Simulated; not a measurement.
The gradient vanishes at this geometry of GeHCl (point group C∞v).

```xyz
3

Ge     0.0000     0.0000     0.2484
H      0.0000     0.0000     2.0181
Cl     0.0000     0.0000    -2.2665
```
Charge 0, spin multiplicity 1.

**Question.** Is this stationary point a minimum or a saddle point for PBE-D3(BJ)/def2-TZVP, restricted? Give the evidence from the Hessian.

**Answer.** Saddle of order 2, 1094i, 1094i cm⁻¹. Vibrational wavenumbers (cm⁻¹): 1094i, 1094i, 229, 1401. The lowest imaginary mode moves mainly H2. Stepping along it and relaxing lowers the energy by 60.4 kcal/mol: the bonds are kept, in a shape that is bent, 94° (that point against this one: Cl–Ge 2.20 against 2.51 Å; Ge–H 1.62 against 1.77 Å; sorted bond angles differing by up to 86°), and the point group is then Cs (minimum). The finite-difference Hessian keeps the D3 coordination weights fixed.
